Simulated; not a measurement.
Ag(NCMe)Cl (C2H3AgClN), 8 atoms. Hardware: 2 threads of Intel Xeon 6975P-C on a shared host.

In the def2 sets Ag takes a core potential; there is no spin–orbit coupling. Correlated methods freeze 8 core orbitals; core or outer-core shells of Ag are correlated, in sets that lack core-valence functions.

How many basis functions does each of these runs have, and roughly what does it cost? revPBE-D4/def2-TZVP, charge 0 singlet, energy, from earlier orbitals; B3LYP-D4/def2-TZVP, charge 0 singlet, energy, from earlier orbitals; PBE0-D4/def2-SVP, charge 0 singlet, energy with a search over starts; PBE-D4/def2-SVP, charge 0 singlet, energy, from earlier orbitals; PBE-D4/def2-TZVP, charge 0 singlet, energy and forces, from earlier orbitals; CCSD(T)/def2-SVP, charge 0 singlet, energy, from earlier orbitals; B97M-V/def2-TZVP, charge 0 singlet, energy, from earlier orbitals; r2SCAN-D4/def2-TZVP, charge 0 singlet, energy, from earlier orbitals; PBE0-D4/def2-SVP, charge 0 singlet, energy, from earlier orbitals; HF/STO-3G, charge 0 singlet, energy; PBE0-D4/def2-TZVP, charge 0 singlet, energy, from earlier orbitals; r2SCAN-D4/def2-SVP, charge 0 singlet, relaxation, 4 steps.

Other jobs shared the machine, so times can vary by a factor of up to 3. A dash marks memory too small to be measured apart from the calling script's.

```json
{"run": "HF/STO-3G, charge 0 singlet, energy", "functions": "54", "fitting or Cholesky vectors": "686", "wall time": "0.35 s", "peak host memory (GiB)": "–"}
{"run": "PBE-D4/def2-SVP, charge 0 singlet, energy, from earlier orbitals", "functions": "106", "fitting or Cholesky vectors": "1139", "wall time": "0.85 s", "peak host memory (GiB)": "–"}
{"run": "PBE0-D4/def2-SVP, charge 0 singlet, energy, from earlier orbitals", "functions": "106", "fitting or Cholesky vectors": "1078", "wall time": "1.4 s", "peak host memory (GiB)": "–"}
{"run": "revPBE-D4/def2-TZVP, charge 0 singlet, energy, from earlier orbitals", "functions": "188", "fitting or Cholesky vectors": "1256", "wall time": "1.5 s", "peak host memory (GiB)": "–"}
{"run": "PBE-D4/def2-TZVP, charge 0 singlet, energy and forces, from earlier orbitals", "functions": "188", "fitting or Cholesky vectors": "1256", "wall time": "1.9 s", "peak host memory (GiB)": "–"}
{"run": "PBE0-D4/def2-SVP, charge 0 singlet, energy with a search over starts", "functions": "106", "fitting or Cholesky vectors": "1078", "wall time": "1.9 s", "peak host memory (GiB)": "–"}
{"run": "B3LYP-D4/def2-TZVP, charge 0 singlet, energy, from earlier orbitals", "functions": "188", "fitting or Cholesky vectors": "1268", "wall time": "2.1 s", "peak host memory (GiB)": "–"}
{"run": "PBE0-D4/def2-TZVP, charge 0 singlet, energy, from earlier orbitals", "functions": "188", "fitting or Cholesky vectors": "1301", "wall time": "2.1 s", "peak host memory (GiB)": "–"}
{"run": "r2SCAN-D4/def2-TZVP, charge 0 singlet, energy, from earlier orbitals", "functions": "188", "fitting or Cholesky vectors": "1256", "wall time": "2.8 s", "peak host memory (GiB)": "–"}
{"run": "B97M-V/def2-TZVP, charge 0 singlet, energy, from earlier orbitals", "functions": "188", "fitting or Cholesky vectors": "1256", "wall time": "5.5 s", "peak host memory (GiB)": "–"}
{"run": "r2SCAN-D4/def2-SVP, charge 0 singlet, relaxation, 4 steps", "functions": "106", "fitting or Cholesky vectors": "1139", "wall time": "10 s", "peak host memory (GiB)": "–"}
{"run": "CCSD(T)/def2-SVP, charge 0 singlet, energy, from earlier orbitals", "functions": "106", "fitting or Cholesky vectors": "1078", "wall time": "11 s", "peak host memory (GiB)": "0.59"}
```
